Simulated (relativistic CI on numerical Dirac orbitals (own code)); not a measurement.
## Ra60+: q coefficients and field-shift factors

Method of calculation: Dirac-Coulomb-Breit CI, separate exchange-only KLI orbitals for each configuration, derivatives by finite differences, unscaled Slater integrals, QED left out (own radial code, finite nucleus).

Configurations in the expansion (outside the closed core [Ne] 3s2): 3p⁶3d¹⁰, 3p⁶3d⁹4s, 3p⁶3d⁹4p, 3p⁶3d⁹4d, 3p⁵3d¹⁰4s, 3p⁶3d⁹4f, 3p⁵3d¹⁰4p, 3p⁶3d⁸4s². Levels of other configurations are missing.

With x = (α/α₀)² − 1 an excitation energy changes as ω = ω₀ + qx; K = 2q/ω₀ is the relative enhancement. Terms are leading LS components, so labels can repeat. The field-shift factor is F = δν/δ⟨r²⟩ for the transition from the lowest level.

Lowest level 3p⁶3d¹⁰ ¹S0.

| Level | ω₀ (cm⁻¹) | q (cm⁻¹) | F (GHz/fm²) |
| --- | --- | --- | --- |
| 3p⁶3d⁹4s ³D3 | 19553972 | -4.021e+06 | 10500 |
| 3p⁶3d⁹4s ¹D2 | 19574287 | -4.016e+06 | 10400 |
| 3p⁶3d⁹4p ³P°2 | 20649161 | -3.741e+06 | 1480 |
| 3p⁶3d⁹4p ³F°3 | 20660494 | -3.744e+06 | 1470 |
| 3p⁶3d⁹4s ³D1 | 20786792 | -2.76e+06 | 10500 |
| 3p⁶3d⁹4s ³D2 | 20798810 | -2.759e+06 | 10500 |
| 3p⁶3d⁹4p ³F°2 | 21880550 | -2.486e+06 | 1540 |
| 3p⁶3d⁹4p ³D°1 | 21917901 | -2.474e+06 | 1540 |
| 3p⁶3d⁹4p ³F°4 | 22729185 | -951800 | 479 |
| 3p⁶3d⁹4p ¹D°2 | 22746183 | -955000 | 508 |
| 3p⁶3d⁹4p ¹P°1 | 22758323 | -953700 | 518 |
| 3p⁶3d⁹4p ³D°3 | 22781646 | -947500 | 479 |
| 3p⁶3d⁹4p ³P°0 | 23929160 | 317000 | 555 |

At this charge energies of transitions that change n are usually good to better than 1 %, and those within a shell (Δn = 0) to a few per cent.

Problem. Which transition from the lowest level has the largest |K|?

Solution. 3p⁶3d⁹4s ³D3 at 19553972 cm⁻¹, K = -0.411.
